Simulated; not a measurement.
cis-V(MeOH)2(malonaldehydate)2 (C₈H₁₄O₆V) was relaxed with PBE-D4 (def2-SVP) in these states: charge +1 triplet, neutral quartet. The geometries follow in no particular order.

A:

Cartesian coordinates in Å:
```
V 0.092 0.154 -0.106
O -0.745 -0.190 -2.096
C -1.082 -1.518 -2.510
H 0.026 0.130 -2.610
H -1.405 -1.527 -3.573
H -1.928 -1.842 -1.874
H -0.233 -2.217 -2.355
O -1.314 -1.225 0.819
C -2.095 -0.746 1.926
H -0.781 -1.994 1.104
H -2.854 -1.501 2.221
H -2.591 0.177 1.575
H -1.449 -0.484 2.790
O 1.332 1.296 -1.163
C 1.163 2.562 -1.359
C 0.073 3.345 -0.941
C -1.034 2.850 -0.215
O -1.195 1.644 0.189
H 1.972 3.070 -1.934
H 0.080 4.413 -1.202
H -1.848 3.569 0.041
O 1.165 -1.515 -0.417
C 1.995 -2.029 0.425
C 2.313 -1.510 1.697
C 1.771 -0.323 2.233
O 0.892 0.441 1.686
H 2.501 -2.970 0.106
H 3.053 -2.054 2.303
H 2.125 -0.006 3.242
```

B:

```csv
atom,x (Å),y (Å),z (Å)
V1,-0.0179,0.1122,0.1088
O2,-1.0105,1.9710,-0.0659
C3,-1.2743,2.6819,-1.2927
H4,-0.6260,2.5819,0.5951
H5,-1.9457,3.5398,-1.0927
H6,-1.7808,1.9718,-1.9691
H7,-0.3289,3.0332,-1.7555
O8,-0.6384,-0.3480,-1.8615
C9,-1.2896,-1.5896,-2.2255
H10,0.0314,-0.1108,-2.5329
H11,-1.7724,-1.4802,-3.2161
H12,-2.0547,-1.7748,-1.4523
H13,-0.5632,-2.4272,-2.2358
O14,0.3607,0.7163,1.8905
C15,-0.0951,0.2272,2.9985
C16,-1.1225,-0.7207,3.1006
C17,-1.8348,-1.1752,1.9744
O18,-1.5866,-0.8304,0.7606
H19,0.3601,0.6416,3.9225
H20,-1.4411,-1.0508,4.0987
H21,-2.7028,-1.8530,2.1204
O22,1.5241,1.0002,-0.7143
C23,2.7612,0.6456,-0.6470
C24,3.2114,-0.5976,-0.1711
C25,2.3144,-1.6122,0.1996
O26,1.0303,-1.4949,0.2253
H27,3.4994,1.3778,-1.0394
H28,4.2876,-0.8163,-0.1826
H29,2.7048,-2.6190,0.4594
```

**Question.** Judge from the bond lengths which geometry belongs to which state (an estimate).

**Answer.** A is the neutral quartet (V1–O2 2.186 Å, V1–O14 1.990 Å, V1–O26 1.983 Å); B is the charge +1 triplet (V1–O2 2.114 Å, V1–O14 1.919 Å, V1–O26 1.922 Å).

The name describes the quartet; other states may take another shape.

Cost: of two timed runs behind this (PBE-D4/def2-SVP relaxation; inputs of 29 atoms), the shorter needed 35 s of wall time and the longer 70 s, on one NVIDIA H100 GPU, with 2 threads of AMD EPYC 7R13. Launch command: `dft run in.yaml --threads 2 --pin off --events-out ev --progress --plain --max-ram 20480MiB --backend cuda --devices 0, --max-vram 18GiB`. The hosts and some GPUs were shared, so the times are rough. The program was a development build.
